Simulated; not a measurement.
Results of a calculation; reference values are marked as such.
Task: The mean radii <r> (bohr) of the occupied orbitals of an atom or ion are listed with their occupations. Level of theory: scalar-relativistic Kohn-Sham, LDA (Slater exchange, VWN5 correlation), spin-polarised, spherical densities, finite nucleus; Fermi nuclear charge, rms radius of each element as measured or else 0.836 A^(1/3) + 0.57 fm (a radial shooting solver on a logarithmic mesh with Libxc functionals).

orbital  occ.      <r>
1s down     1  0.01411
1s up       1  0.01411
2s up       1  0.05927
2s down     1  0.05927
2p up       3  0.05488
2p down     3  0.05488
3s up       1   0.1529
3s down     1   0.1529
3p up       3   0.1566
3p down     3   0.1566
3d up       5   0.1422
3d down     5   0.1422
4s up       1   0.3321
4s down     1   0.3321
4p up       3   0.3567
4p down     3   0.3567
4d up       5   0.3709
4d down     5   0.3709
4f up       7   0.3703
4f down     7   0.3703
5s up       1   0.6976
5s down     1   0.6973
5p up       3   0.7858
5p down     3   0.7853
5d up       5   0.9327
5d down     5   0.9320
6s up       1    1.540
6s down     1    1.542
6p up       3    1.866
6p down     3    1.871
5f up       1    1.571

Name the element and its charge. Open shells, if any, are filled with parallel spins first.

Result: Z = 90, thorium, charge +3: Th3+ in [Rn] 5f1. The 1s radius gives Z: for a bare nucleus <r> = (2 gamma + 1)/(2Z) with gamma = sqrt(1 - (Z/c)^2), 0.01393 bohr for Z = 90, and screening makes it slightly larger (0.01411 here). The occupations add up to 87, and the charge is Z minus that.

Timing: the calculation behind this needed 0.33 s of wall time on one thread (processor not recorded).
